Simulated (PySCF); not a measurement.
# Computed data sheet: Mo(CS)(CO)5 (`[O+]#[C-]->[Mo](<-[C-]#[O+])(<-[C-]#[O+])(<-[C-]#[O+])(<-[C-]#[O+])<-[C-]#[S+]`)

Compound: Mo(CS)(CO)5, C₆MoO₅S (singlet state).
Cartesian coordinates in Å at the PBE0-D3(BJ)/def2-SVP level; atoms count from 1:
```xyz
13
C6MoO5S angstrom
Mo     0.0047   -0.0036   -0.0482
C     -0.0181   -0.0155    1.9539
S     -0.0414   -0.0241    3.5018
C      0.0215    0.0104   -2.1341
O      0.0284    0.0193   -3.2742
C      2.0603   -0.0008    0.0021
O      3.2000    0.0002    0.0521
C     -2.0509   -0.0085   -0.0396
O     -3.1915   -0.0127   -0.0146
C      0.0014    2.0516   -0.0037
O     -0.0020    3.1914    0.0445
C      0.0081   -2.0598   -0.0269
O      0.0101   -3.1999    0.0091
```

PBE0-D3(BJ)/def2-SVP geometry optimisation, gas phase, def2 core potentials past Kr (PySCF):

* Point group: C4v
* Rotational constants A, B, C: 0.590, 0.467, 0.467 GHz

CAM-B3LYP/def2-SVPD ground state, ΔSCF and vertical TDDFT (core frozen in the response) (PySCF):

* Dipole moment: 0.42 D
* HOMO energy: -8.01 eV
* LUMO energy: -1.43 eV
* HOMO–LUMO gap: 6.58 eV
* Lowest singlet excitation: 3.09 eV (402 nm, f = 0.000)
* Strongest line among the 10 lowest singlet transitions: S7/S8 at 4.05 eV (306 nm, f = 0.020 summed over these states)
* Lowest triplet excitation (Tamm–Dancoff): 2.85 eV
* Static isotropic polarisability: 169.4 au
* Vertical ionisation energy: 8.34 eV
* Vertical electron affinity: 0.98 eV

From PBE0/pcSseg-1 (def2-TZVP on Mo) ground state and GIAO shieldings (PySCF):

* Lowest Mulliken atomic charge: -0.50 e on Mo1
* Highest Mulliken atomic charge: +0.33 e on C6/C8/C10/C12
* 13C chemical shifts (computed TMS as zero) by class: 343.4 (C2), 215.6 (C6/C8/C10/C12), 215.5 (C4) ppm
* Mayer bond orders between heavy atoms: Mo1–C2 0.90, Mo1–C4 0.81, Mo1–C6 0.87, Mo1–C8 0.87, Mo1–C10 0.87, Mo1–C12 0.87, C2–S3 2.22, C4–O5 2.27, C6–O7 2.26, C8–O9 2.26, C10–O11 2.26, C12–O13 2.26

Monoisotopic mass (most abundant isotopes): 281.8521 u.

The ΔSCF ionisation energy exceeds −ε(HOMO) by 0.33 eV with CAM-B3LYP. The rotational constants are those of a prolate symmetric top. The polarisability is 25.10 Å³ as a volume (1 au = 0.148185 Å³). The dipole matches unit charges of opposite sign 0.09 Å apart (1 e·Å = 4.8032 D).

Atoms past krypton carry effective core potentials; spin–orbit coupling is left out. Atoms bound to Mo lack the heavy atom's spin–orbit term in their shielding, so their NMR values are less reliable.

Wall time of the runs with 13 atoms in the input: PBE0/pcSseg-1 Mo:def2-TZVP NMR shielding, 88 s; PBE0-D3(BJ)/def2-SVP geometry optimisation, 4.8 min; TDDFT CAM-B3LYP/def2-SVPD, 9.3 min. They ran on one thread of Arm Neoverse V1. Each time covers all that its run computed. The hosts were shared with other jobs.
